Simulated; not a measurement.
Values are calculated unless marked as measured or tabulated.
Correlation energies from several functionals, in hartree. Species: Gd23+ [Kr] 4d5; Mg [Ne] 3s2; Bk17+ [Hg]; Tl2+ [Xe] 4f14 5d10 6s1; Ge4+ [Ar] 3d10. Code: a radial shooting solver on a logarithmic mesh with Libxc functionals. Model: non-relativistic Kohn-Sham, exchange-only LDA, spin-polarised, spherical densities, point nucleus. Every spin shell is full or empty, so the densities are truly spherical. Functionals are evaluated on that one density, not self-consistently.

| functional | Gd23+ | Mg | Bk17+ | Tl2+ | Ge4+ |
|---|---|---|---|---|---|
| PW92 | -4.6103 | -0.88568 | -9.1971 | -8.3435 | -2.6702 |
| Wigner | -2.1781 | -0.60399 | -4.4055 | -4.2781 | -1.5129 |
| PBE | -2.3778 | -0.40710 | -5.3033 | -4.9122 | -1.4068 |
| LYP | -2.2382 | -0.45987 | -4.5956 | -4.3354 | -1.4038 |
| AM05 | -4.3053 | -0.79613 | -8.6978 | -7.8673 | -2.4663 |
| OP (B88) | -2.2009 | -0.44265 | -4.5385 | -4.2571 | -1.3747 |
| TPSS | -2.3824 | -0.41172 | -5.3025 | -4.9086 | -1.4096 |
| SCAN | -2.3675 | -0.40992 | -5.3274 | -4.9391 | -1.4005 |
| r2SCAN | -2.3825 | -0.41304 | -5.3403 | -4.9530 | -1.4090 |

Timing: 5 timed runs behind this needed 0.13 to 0.31 s of wall time each (median 0.19 s), on one thread (processor not recorded).
